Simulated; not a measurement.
Reactions of `FC=C[S][AlH2]`.

Computed with an electronic-structure code on PBE0-D4/def2-TZVP structures; ΔE is electronic, products minus reactants. CBS: MP2 limit from def2 TZ/QZ plus the TZ coupled-cluster correction, frozen cores. This one scheme is used for every species. Double bonds are as drawn, so ΔE can hold a change between cis and trans. DFT in def2-TZVPP. For Br, Se outer-core shells are correlated without core-valence functions, which leaves a few kJ/mol of doubt a bond. Scalar relativity is left out up to krypton. One conformer a species, not always the lowest. Close contacts that the SMILES don't draw, and that count in the energies: Al···F 1.99 Å in `[F][Al]([F])[S][AlH2]`.

```json
{"reaction": "`F/C=C/[S][AlH2]` + `C[SeH]` → `C[Se][AlH2]` + `F/C=C\\S`", "CCSD(T)/CBS(def2) (kJ/mol)": "-20"}
{"reaction": "`F/C=C/[S][AlH2]` + HBr → `F/C=C/Br` + `[AlH2][SH]`", "CCSD(T)/CBS(def2) (kJ/mol)": "7"}
{"reaction": "`F/C=C/[S][AlH2]` + `CCCS` → `CCC[S][AlH2]` + `F/C=C\\S`", "CCSD(T)/CBS(def2) (kJ/mol)": "-12"}
{"reaction": "`F/C=C/[S][AlH2]` + `[F][Al]([F])[SH]` → `[F][Al]([F])[S][AlH2]` + `F/C=C\\S`", "CCSD(T)/CBS(def2) (kJ/mol)": "-44"}
{"reaction": "`F/C=C/[S][AlH2]` + `BCBN` → `B[CH]([AlH2])BN` + `F/C=C\\S`", "CCSD(T)/CBS(def2) (kJ/mol)": "?"}
{"reaction": "`F/C=C/[S][AlH2]` + HCl → `F/C=C/Cl` + `[AlH2][SH]`", "CCSD(T)/CBS(def2) (kJ/mol)": "15"}
{"reaction": "`F/C=C/[S][AlH2]` + `[SiH3]S` → `[AlH2][S][SiH3]` + `F/C=C\\S`", "CCSD(T)/CBS(def2) (kJ/mol)": "?"}
{"reaction": "`F/C=C/[S][AlH2]` + HBr → `[AlH2][Br]` + `F/C=C\\S`", "CCSD(T)/CBS(def2) (kJ/mol)": "-64"}
```

Question: Fill in the missing values. (An estimate is asked.)

Answer: the program gave: `F/C=C/[S][AlH2]` + `BCBN` → `B[CH]([AlH2])BN` + `F/C=C\S`: +49.3 kJ/mol; `F/C=C/[S][AlH2]` + `[SiH3]S` → `[AlH2][S][SiH3]` + `F/C=C\S`: -22.6 kJ/mol.

Largest T1 diagnostic: 0.013, for `B[CH]([AlH2])BN`.

Wall-clock times of runs on species here (2 to 14 atoms): PBE0-D4/def2-TZVPP single point (18 runs), 0.2 to 5.5 s each on 2 to 4 threads; PBE0-D4/def2-TZVP relaxation (18 runs), 0.65 to 85 s each on 2 to 4 threads; CCSD(T)/def2-TZVPP single point (18 runs), 0.25 s to 15 min each on 2 to 4 threads, plus one NVIDIA H100 GPU for one of the runs; PBE0-D4/def2-TZVP vibrational analysis (14 runs), 1.5 s to 2.5 min each on 2 threads. They ran on various AMD EPYC, Arm Neoverse and Intel Xeon processors (where recorded). Some hosts and some GPUs were shared with other jobs. The program was a development build.
